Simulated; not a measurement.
Delta-SCF ionisation energy (eV) across the periodic table, ions of charge +2 in their NIST ground configurations, period by period with the f blocks last; some elements are not shown. Calculated with a radial shooting solver on a logarithmic mesh with Libxc functionals: scalar-relativistic Kohn-Sham, r2SCAN, spin-polarised, spherical densities, finite nucleus; open shells are filled with parallel spins first (spin-orbit coupling, left out, can overturn this in heavy ions); meta-GGA in the generalised Kohn-Sham scheme; Fermi nuclear charge, rms radius of each element as measured or else 0.836 A^(1/3) + 0.57 fm.

Be 153.97  B 37.877  C 46.642  N 47.311  O 55.900  F 64.192  Ne 62.316
Mg 81.521  Al 28.437  Si 32.935  P 29.964  S 35.155  Cl 40.205  Ar 40.135
K 45.910  Ca 51.466  Sc 24.496  Ti 27.283  V 29.819  Cr 32.199  Mn 34.462  Fe 29.966  Co 32.857  Ni 35.500  Cu 37.997  Zn 40.390  Ga 31.324  Ge 34.053  As 27.997  Se 31.977  Br 35.678  Kr 35.171
Rb 39.511  Sr 43.513  Zr 22.920  Nb 25.505  Mo 27.962  Tc 30.333  Ru 27.542  Rh 30.428  Pd 33.075  Ag 35.612  Cd 38.073  In 28.237  Sn 30.313  Sb 24.591  Te 27.800  I 30.731  Xe 30.118
Cs 33.533  Ba 36.647  Lu 20.889  Hf 22.140  Ta 24.400  W 26.569  Re 28.676  Os 26.048  Ir 28.707  Pt 31.096  Au 33.370  Hg 35.578  Tl 30.202  Pb 31.917  Bi 23.412  Po 26.346  At 28.954  Rn 28.131
Fr 31.203  Ra 33.950  Lr 21.637  Rf 23.409  Db 25.151  Sg 26.698  Bh 28.144  Hs 30.295
La 18.672  Ce 20.464  Pr 21.908  Nd 23.170  Pm 24.287  Sm 25.283  Eu 26.176  Gd 20.020  Tb 21.521  Dy 22.628  Ho 23.629  Er 24.539  Tm 25.370  Yb 26.130
Ac 17.254  Th 17.454  Pa 17.921  U 19.938  Np 21.415  Pu 22.818  Am 24.161  Cm 20.198  Bk 21.800  Cf 23.297  Es 24.710  Fm 26.056  Md 27.346  No 28.588

Open shells are spherical and high-spin; term and fine-structure splittings are not resolved. Spin-orbit splitting is averaged out at the scalar-relativistic level.

Timing: 206 timed runs behind this needed 0.03 to 4 s of wall time each (median 0.22 s), on one thread (processor not recorded).
